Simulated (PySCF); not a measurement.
Job file and geometry (Å, from GFN2-xTB) of an NMR shielding run on `C[C@H]1COCC[Se]1`, C₅H₁₀OSe, GIAO PBE0/pcSseg-1 NMR shielding, non-relativistic, gas phase (PySCF); density fitting, a coarse starting grid and PySCF grid level 2 are the driver's defaults:

```
$ OMP_NUM_THREADS=1 python probes_run.py task.json out

{"job": {"kind": "nmr", "xc": "PBE0", "basis": "pcSseg-1"}, "charge": 0, "multiplicity": 1}
C     -2.350584     0.589199     0.098722
C     -0.884309     0.348378     0.404965
C     -0.443357    -1.058988     0.017424
O      0.873600    -1.379068     0.397167
C      1.857954    -0.689285    -0.334733
C      1.909890     0.798598    -0.024969
Se     0.235593     1.668475    -0.584390
H     -2.627904     1.608622     0.362123
H     -2.971296    -0.101700     0.666641
H     -2.546248     0.442441    -0.962584
H     -0.672281     0.515974     1.465975
H     -0.569975    -1.197956    -1.068428
H     -1.072735    -1.787570     0.538290
H      2.805807    -1.155805    -0.050522
H      1.698581    -0.838043    -1.414747
H      2.028591     0.967103     1.046885
H      2.721675     1.281654    -0.567728
```

Q: What does the program print?

A: 
```
coarse grid: 63136 points
cycle   1  E = -2672.3613795346  dE = -2.066e-01  |g| = 8.421e-01  |ddm| = 3.739e+00
cycle   2  E = -2672.3179873029  dE =  4.339e-02  |g| = 8.379e-01  |ddm| = 1.168e+00
cycle   3  E = -2672.4200911114  dE = -1.021e-01  |g| = 2.278e-01  |ddm| = 9.058e-01
cycle   4  E = -2672.4287281512  dE = -8.637e-03  |g| = 4.230e-02  |ddm| = 1.904e-01
cycle   5  E = -2672.4289802131  dE = -2.521e-04  |g| = 1.127e-02  |ddm| = 3.755e-02
cycle   6  E = -2672.4290104183  dE = -3.021e-05  |g| = 2.926e-03  |ddm| = 1.449e-02
cycle   7  E = -2672.4290126309  dE = -2.213e-06  |g| = 1.175e-03  |ddm| = 4.199e-03
final grid: 134048 points
cycle   8  E = -2672.4290109270  dE =  2.530e-07  |g| = 1.601e-03  |ddm| = 2.608e-03
cycle   9  E = -2672.4290102286  dE =  6.985e-07  |g| = 2.326e-03  |ddm| = 3.358e-03
cycle  10  E = -2672.4290115265  dE = -1.298e-06  |g| = 1.509e-04  |ddm| = 2.097e-03
cycle  11  E = -2672.4290115323  dE = -5.758e-09  |g| = 1.359e-05  |ddm| = 1.443e-04
cycle  12  E = -2672.4290115323  dE = -3.456e-11  |g| = 5.302e-06  |ddm| = 1.773e-05
converged SCF energy = -2672.4290115323

GIAO shielding tensors (ppm)
atom      isotropic    diamagn.    paramagn.     s11        s22        s33       span
  0 C      168.493     245.626     -77.133    152.279    161.963    191.237     38.958
  1 C      144.447     248.481    -104.034    133.239    144.267    155.836     22.597
  2 C      105.539     244.318    -138.778     82.474     98.426    135.718     53.244
  3 O      279.115     395.387    -116.272    228.793    288.906    319.646     90.853
  4 C      113.699     242.586    -128.887     92.936    107.384    140.778     47.842
  5 C      154.508     249.208     -94.701    147.087    153.882    162.554     15.467
  6 Se    1486.820    2999.169   -1512.349   1004.658   1595.307   1860.495    855.837
  7 H       30.419      28.622       1.796     25.308     28.527     37.421     12.112
  8 H       30.522      28.421       2.102     25.715     27.283     38.568     12.853
  9 H       30.815      29.341       1.475     26.265     29.230     36.951     10.686
 10 H       28.632      31.862      -3.230     24.261     26.826     34.811     10.551
 11 H       28.255      30.397      -2.142     23.938     28.446     32.380      8.441
 12 H       27.436      30.001      -2.565     22.170     27.990     32.148      9.978
 13 H       27.314      27.730      -0.417     22.302     26.427     33.212     10.910
 14 H       28.057      28.956      -0.899     23.504     27.152     33.514     10.010
 15 H       28.595      30.108      -1.513     22.911     26.662     36.211     13.301
 16 H       29.715      29.616       0.099     24.240     26.931     37.974     13.734
```

Relativistic effects, spin–orbit coupling among them, are left out; they matter for Se and for the light atoms bonded to it.

Size and cost of the density-fitted run: 193 basis functions, 36 s wall time on 1 thread of an Arm Neoverse V2, shared host; peak memory 0.83 GiB.
